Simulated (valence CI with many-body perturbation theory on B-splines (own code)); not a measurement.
# Es LXXXVI: electric-dipole lines

Calculated by configuration interaction combined with many-body perturbation theory (CI+MBPT): four valence electrons over a frozen Dirac-Fock core [Ne], radial functions for each j: 11 s, 11 p, 10 d, 8 f, 5 g, 2 h, with the one-electron correlation potential Σ1, the two-electron term Σ2, the three-electron term Σ3, Breit, model QED; selected CI, second order for the rest, scaled by the run's own slope (own B-spline code, finite nucleus).

The last digits are not significant, and no measured levels were compared; by estimate large intervals hold to a few tenths of a per cent, small ones and those within an open d or f shell to about a per cent. Among the levels kept, up to 610 cm⁻¹ of a level comes from second order outside the variational space, and about a tenth of that is noise between levels of different J, which matters for small intervals.

Lines 101 to 150 of 539 in falling wavelength, among levels below 46234 × 10³ cm⁻¹, chosen from the strongest by gf and those to the six lowest levels. Wavelengths and rates use the calculated energies. Electric multipoles are in the length gauge with retardation, E1 and E2 with the static RPA response of the core. Weak lines are less certain than strong ones. Lines between different terms over intervals too small for the method are left out, as are lines whose strength nearly cancels. Where a level lies close to another of its J and parity, the split of strength between their lines is uncertain. The highest levels of a list are the least certain.

Levels are named by their leading jj configuration (3d3/2^4 stands for four electrons in 3d with j = 3/2), which in mixed levels can hold well under half, so a name can repeat and another be missing. Letters in brackets count levels of one name in rising energy.

```tsv
λ vac (nm)	Upper	Lower	A (s⁻¹)	log gf	Branch %
1.938	(3p1/2^2 3d3/2 3d5/2) J=4	(3p1/2^2 3p3/2 3d3/2) J=3	6.72e+11	-0.47	42.7
1.938	(3s 3p1/2 3p3/2 3d5/2) J=1 [c]	(3s 3p1/2 3p3/2^2) J=1 [b]	4.46e+11	-1.12	9.6
1.938	(3s 3p1/2 3d5/2^2) J=1 [a]	(3s 3p1/2 3p3/2 3d5/2) J=1 [c]	5.92e+11	-1.00	14.9
1.936	(3s 3p1/2 3p3/2 3d5/2) J=3 [c]	(3s 3p1/2 3p3/2^2) J=2 [b]	2.40e+11	-1.02	1.1
1.935	(3s 3p1/2^2 3d5/2) J=2	(3s^2 3p1/2 3d3/2) J=2	6.37e+08	-3.75	0.0
1.934	(3s 3p1/2 3d5/2^2) J=4 [a]	(3s 3p1/2 3p3/2 3d5/2) J=3 [a]	1.54e+12	-0.11	51.3
1.933	(3s^2 3d3/2 3d5/2) J=3	(3s^2 3p3/2 3d3/2) J=2	1.28e+12	-0.30	1.9
1.933	(3s^2 3p3/2 3d5/2) J=2	(3s^2 3p3/2^2) J=2	9.33e+11	-0.58	83.1
1.932	(3p1/2^2 3d3/2 3d5/2) J=3	(3p1/2^2 3p3/2 3d3/2) J=2	4.62e+11	-0.74	31.5
1.928	(3s 3p1/2 3p3/2 3d5/2) J=0	(3s 3p1/2 3p3/2^2) J=1 [b]	1.48e+12	-1.08	29.1
1.926	(3s 3p1/2 3d5/2^2) J=2 [a]	(3s 3p1/2 3p3/2 3d5/2) J=1 [a]	3.97e+11	-0.96	13.0
1.926	(3s 3p1/2 3d3/2 3d5/2) J=3 [a]	(3s 3p1/2 3p3/2 3d3/2) J=3 [a]	2.13e+11	-1.08	12.8
1.926	(3s 3p1/2 3d5/2^2) J=5	(3s 3p1/2 3p3/2 3d5/2) J=4 [b]	9.33e+11	-0.24	38.7
1.924	(3s 3p1/2 3d3/2 3d5/2) J=3 [c]	(3s 3p1/2 3p3/2 3d3/2) J=2 [b]	4.49e+11	-0.76	10.3
1.918	(3s 3p1/2 3d3/2 3d5/2) J=3 [e]	(3s 3p1/2 3p3/2 3d3/2) J=2 [d]	7.68e+11	-0.53	1.4
1.918	(3s 3p3/2^2 3d5/2) J=1 [b]	(3s 3p3/2^3) J=1	1.69e+12	-0.55	2.7
1.917	(3s^2 3p1/2 3d5/2) J=2	(3s^2 3p1/2 3p3/2) J=2	1.87e+11	-1.29	11.8
1.916	(3p1/2^2 3p3/2 3d5/2) J=2	(3p1/2^2 3p3/2^2) J=2	6.18e+11	-0.77	6.1
1.912	(3p1/2^2 3p3/2 3d5/2) J=4	(3s 3p1/2 3p3/2 3d3/2) J=3 [a]	3.31e+11	-0.79	5.0
1.911	(3s^2 3d5/2^2) J=2	(3s^2 3p3/2 3d5/2) J=3	4.01e+11	-0.96	12.5
1.910	(3s 3p1/2^2 3d5/2) J=2	(3s 3p1/2^2 3p3/2) J=1	8.79e+11	-0.62	63.5
1.910	(3s 3p1/2 3p3/2 3d5/2) J=3 [b]	(3s 3p1/2 3p3/2^2) J=3	9.84e+11	-0.42	19.4
1.908	(3s 3p1/2 3p3/2 3d5/2) J=2 [a]	(3s 3p1/2 3p3/2^2) J=2 [a]	9.12e+11	-0.60	17.5
1.907	(3s^2 3p1/2 3d5/2) J=3	(3s^2 3p1/2 3p3/2) J=2	1.26e+12	-0.32	100.0
1.905	(3s 3p1/2 3d5/2^2) J=4 [b]	(3s 3p1/2 3p3/2 3d5/2) J=4 [c]	5.61e+11	-0.56	19.6
1.904	(3s 3p1/2 3d3/2 3d5/2) J=3 [d]	(3s 3p1/2 3p3/2 3d3/2) J=2 [c]	1.30e+12	-0.30	2.9
1.903	(3s 3p1/2 3d3/2 3d5/2) J=1 [c]	(3s^2 3d3/2^2) J=0 [a]	5.13e+11	-1.08	0.7
1.901	(3p1/2^2 3d3/2 3d5/2) J=2	(3p1/2^2 3p3/2 3d3/2) J=1	6.35e+11	-0.76	40.9
1.898	(3s 3p1/2 3d5/2^2) J=1 [b]	(3s 3p1/2 3p3/2 3d5/2) J=2 [d]	1.01e+12	-0.79	25.2
1.895	(3s^2 3d3/2 3d5/2) J=2	(3s^2 3p3/2 3d3/2) J=2	5.65e+11	-0.82	0.8
1.895	(3s 3p1/2 3d5/2^2) J=4 [b]	(3s 3p1/2 3p3/2 3d5/2) J=3 [c]	2.26e+11	-0.96	7.9
1.894	(3s 3p1/2 3d3/2 3d5/2) J=2 [b]	(3s 3p1/2 3p3/2 3d3/2) J=2 [b]	6.86e+11	-0.73	22.7
1.891	(3s 3p1/2 3p3/2 3d5/2) J=4 [b]	(3s 3p1/2 3p3/2^2) J=3	8.39e+11	-0.39	25.1
1.891	(3s 3p1/2 3p3/2 3d5/2) J=2 [d]	(3s 3p1/2 3p3/2^2) J=1 [b]	1.63e+12	-0.36	3.7
1.890	(3s^2 3p3/2 3d5/2) J=1	(3s^2 3p3/2^2) J=0	1.48e+12	-0.62	75.6
1.888	(3p1/2^2 3p3/2 3d5/2) J=1	(3p1/2^2 3p3/2^2) J=0	1.00e+12	-0.79	17.9
1.887	(3s^2 3d3/2 3d5/2) J=2	(3s^2 3p3/2 3d3/2) J=1	1.02e+12	-0.57	1.5
1.886	(3s 3p1/2 3d5/2^2) J=3 [b]	(3s 3p1/2 3p3/2 3d5/2) J=3 [c]	3.63e+11	-0.87	8.5
1.886	(3s 3p1/2 3d5/2^2) J=2 [b]	(3s 3p1/2 3p3/2 3d5/2) J=1 [b]	3.10e+11	-1.08	8.2
1.884	(3s 3p1/2 3d3/2 3d5/2) J=2 [a]	(3s 3p1/2 3p3/2 3d3/2) J=1 [a]	6.79e+11	-0.74	22.6
1.884	(3s 3p3/2^2 3d5/2) J=2 [a]	(3s 3p3/2^3) J=2	1.90e+12	-0.30	11.1
1.882	(3s^2 3p1/2 3d5/2) J=2	(3s^2 3p1/2 3p3/2) J=1	1.39e+12	-0.43	88.1
1.882	(3s 3p1/2 3d5/2^2) J=3 [a]	(3s 3p1/2 3p3/2 3d5/2) J=2 [b]	3.09e+11	-0.94	10.8
1.882	(3s 3p3/2^2 3d5/2) J=3 [b]	(3s 3p3/2^3) J=2	3.87e+11	-0.84	1.0
1.880	(3s 3p1/2^2 3d5/2) J=3	(3s 3p1/2^2 3p3/2) J=2	1.18e+12	-0.36	90.6
1.878	(3s 3p1/2 3p3/2 3d5/2) J=2 [c]	(3s 3p1/2 3p3/2^2) J=1 [a]	1.40e+12	-0.43	19.6
1.875	(3s 3p1/2 3p3/2 3d5/2) J=2 [b]	(3s 3p1/2 3p3/2^2) J=3	3.11e+11	-1.09	4.0
1.875	(3p1/2^2 3d3/2 3d5/2) J=1	(3p1/2^2 3p3/2 3d3/2) J=1	5.15e+11	-1.09	31.5
1.875	(3s 3p1/2 3d3/2 3d5/2) J=3 [b]	(3p1/2^2 3p3/2^2) J=2	9.37e+11	-0.46	18.4
1.873	(3s 3p1/2 3p3/2 3d5/2) J=1 [c]	(3s 3p1/2 3p3/2^2) J=1 [a]	9.84e+11	-0.81	21.2
```

Cost: the run behind this took 1.8 min of wall time on one thread of Arm Neoverse V1. The host was shared with other jobs, which can slow a run.
